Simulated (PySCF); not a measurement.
Choosing a molecule for a target property.

All species are isolated and taken at one optimised geometry, non-relativistic unless stated. Electronic properties by PySCF.

Dipoles, sizes and rotational constants follow the conformer. The torsions of the flexible species, by atom-mapped SMILES:
- `[CH3:1][Si@@H:2]([OH:3])[O:4][CH2:5][S@:6]([CH3:7])=[O:8]`: C1–Si2–O4–C5 176°, Si2–O4–C5–S6 75°, O4–C5–S6–C7 45°, H–O3–Si2–C1 152°
- `[CH2:1]=[C:2]([CH3:3])[CH2:4][N+:5]([CH3:6])([CH3:7])[CH3:8]`: C1–C2–C4–N5 85°, C2–C4–N5–C6 -65°
- `[CH3:1][C:2]([CH3:3])([CH3:4])[NH:5][P:6]1[CH:7]=[C:8]1[SiH3:9]`: C1–C2–N5–P6 71°, C2–N5–P6–C7 160°
- `[CH3:1][S:2][C:3]([SiH3:4])([SiH3:5])[SiH2:6][O:7][CH:8]=[O:9]`: C1–S2–C3–Si4 47°, S2–C3–Si6–O7 -173°, C3–Si6–O7–C8 -68°, Si6–O7–C8–O9 3°
- `[CH2:1]=[C:2]([CH3:3])/[P:4]=[P:5]/[CH2:6][CH2:7][PH2:8]`: C1–C2–P4–P5 45°, P4–P5–C6–C7 96°, P5–C6–C7–P8 29°, H–P8–C7–C6 161°, H–P8–C7–C6 68°

The conformers of `C=CCN(C)C(=O)CCCl` and `COCP1(=O)CCOCC1` aren't listed.

(1) Wanted: HOMO energy below -10 eV (PBE0/pcSseg-1) and HOMO–LUMO gap above 6.7 eV (PBE0/pcSseg-1), at GFN2-xTB geometries. Which candidate meets both?
A. `CSC([SiH3])([SiH3])[SiH2]OC=O`
B. `C(CP)/P=P/C(=C)C`
C. `O=C(N(C)CC=C)CCCl`
D. `CC(C)(C)NP1C=C1[SiH3]`
E. `COCP1(=O)CCOCC1`
F. `C=C(C)C[N+](C)(C)C`
G. `C[Si@@H](O)OC[S@](C)=O`

## Answers

(1) F. Computed values:
```csv
species,HOMO energy,HOMO–LUMO gap
C=C(C)C[N+](C)(C)C,-11.56 eV,7.29 eV
COCP1(=O)CCOCC1,-7.40 eV,8.50 eV
O=C(N(C)CC=C)CCCl,-7.22 eV,7.18 eV
C[Si@@H](O)OC[S@](C)=O,-7.12 eV,7.54 eV
CSC([SiH3])([SiH3])[SiH2]OC=O,-6.57 eV,6.18 eV
C(CP)/P=P/C(=C)C,-6.26 eV,3.80 eV
CC(C)(C)NP1C=C1[SiH3],-6.05 eV,5.35 eV
```

Cost: 7 timed runs behind this (PBE0/pcSseg-1 NMR shielding; inputs of 18 to 24 atoms) took 42 s to 3.8 min of wall time each (median 65 s), on one thread of Arm Neoverse V1 or Intel Xeon at 2.5 GHz (where recorded). Some hosts were shared, so the times are rough.
